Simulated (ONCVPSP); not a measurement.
# tungsten: ONCV pseudisation with PBEsol, scalar-relativistic reference atom.

ONCVPSP 4.0.1 input, shortened (lines: element, Z, core and valence counts, functional; n l f; lmax; l rc ep ncon nbas qcut; lloc lpopt rc5 dvloc0; l nproj debl; icmod fcfact rcfact), PBEsol, scalar-relativistic:

```
  W 74.00   12    2  -116133      upf
    1    0    2.00
    2    0    2.00
    2    1    6.00
    3    0    2.00
    3    1    6.00
    3    2   10.00
    4    0    2.00
    4    1    6.00
    4    2   10.00
    4    3   14.00
    5    0    2.00
    5    1    6.00
    5    2    4.00
    6    0    2.00
    2
    0    2.60    0.00    4    8    2.80
    1    2.20    0.05    4    9    3.30
    2    2.15    0.00    3    7    6.80
    4    4    2.00    0.00
    0    2    1.00
    1    2    1.20
    2    2    2.80
    1    0.35    0.00
```

Task: Is a potential produced?

Result: No. ONCVPSP 4.0.1 stopped with "ERROR pspot: first pseudo wave function has node, program will stop": the optimised pseudo-wave of the first projector has a node, so the radial equation cannot be inverted for a potential. It happened in the s channel.

Time and hardware: the ONCVPSP run behind this lasted 0.47 s of wall time on one thread (processor not recorded).
